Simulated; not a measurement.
Born–Oppenheimer molecular dynamics of C2H6BN (10 atoms, charge 0, multiplicity 1). It starts at the highest image of a converged band. Of that band: Neighbouring images differ by up to 2.0 eV, so the band resolves the path poorly. A vibrational analysis at the climbing image gives one clearly imaginary mode, 1872i cm⁻¹: a first-order saddle point.

Level of theory: RKS B3LYP-D4/6-31G.

```yaml
ensemble: NVE (velocity Verlet)
time_step: 0.5 fs
steps_asked: 200
starting_velocities_drawn_for: 300 K
seed: 10094
```

First frame:

```xyz
10
Properties=species:S:1:pos:R:3
B 0.848 0.963 -0.516
C -0.468 1.114 0.020
N -0.941 -0.258 0.241
C 0.410 -1.002 0.043
H 1.907 1.273 -0.927
H -1.174 1.925 0.131
H -1.580 -0.498 1.002
H 1.180 -0.614 0.734
H -0.541 -0.813 -0.828
H 0.359 -2.090 0.101
```

**Question.** What does the run give?

**Answer.** The run went to its last step.

```json
{"steps done": "200", "time covered": "100 fs", "mean temperature over the second half": "1844 K", "spread of the potential energy over the second half": "65.2 meV per atom", "mean potential energy of the second half above the start": "-160.0 meV per atom"}
```

The conserved energy stayed within 2.1 meV per atom of its start (net change -0.28 meV per atom), so there is no drift, though single steps change it by up to 22 meV in the whole system, a sign of fast motions only just resolved. The system heated up, since it started high on the potential surface and ran downhill. A run of 0.1 ps of so small a system gives no equilibrium averages. The orbitals stay closed-shell, which can raise the energy where a bond breaks towards radicals; this wasn't checked here. Limits of this set-up: no polarisation functions.

**Question.** What happens to the structure?

**Answer.** The step under study would form N3–H9 and break C4–H9. These pairs go: N3–H9 1.27 → 1.18 Å, C4–H9 1.30 → 2.51 Å. In the last frame they stand as after the step (other bonds may differ from the relaxed reactants and products). These pairs come and go: their bonding changes 17 times, last at 93 of 100 fs, so the outcome isn't settled. Also joined: B1–C4 2.09 → 1.66 Å. It ends as one piece, C2H6BN. Pairs count as bonded within 1.25 times the sum of covalent radii (0.12 Å more for H–H). Another seed would give other details.

**Question.** How do temperature and energy run in time?

**Answer.** 
| time (fs) | T (K) | potential energy less start (eV) | conserved less start (meV/atom) |
| --- | --- | --- | --- |
| 0.0 | 300 | 0.000 | 0.00 |
| 5.0 | 156 | 0.150 | 0.07 |
| 10.0 | 108 | 0.199 | 0.10 |
| 15.0 | 947 | -0.669 | -0.01 |
| 20.0 | 2348 | -2.121 | -0.30 |
| 25.0 | 2178 | -1.942 | 0.01 |
| 30.0 | 1680 | -1.440 | -1.30 |
| 35.0 | 1223 | -0.952 | 0.25 |
| 40.0 | 2472 | -2.236 | 1.03 |
| 45.0 | 1570 | -1.312 | 0.13 |
| 50.0 | 1294 | -1.039 | -1.11 |
| 55.0 | 1883 | -1.639 | -0.17 |
| 60.0 | 2577 | -2.361 | -0.55 |
| 65.0 | 1920 | -1.680 | -0.54 |
| 70.0 | 761 | -0.475 | 0.25 |
| 75.0 | 2474 | -2.261 | -1.21 |
| 80.0 | 2000 | -1.757 | 0.06 |
| 85.0 | 1048 | -0.771 | 0.29 |
| 90.0 | 1129 | -0.855 | 0.24 |
| 95.0 | 2868 | -2.671 | -1.58 |
| 100.0 | 2248 | -2.017 | -0.28 |

Time of the run: 7.9 min on 1 thread of Intel(R) Xeon(R) Processor @ 2.70GHz, on a shared host, peak memory 0.12 GiB.
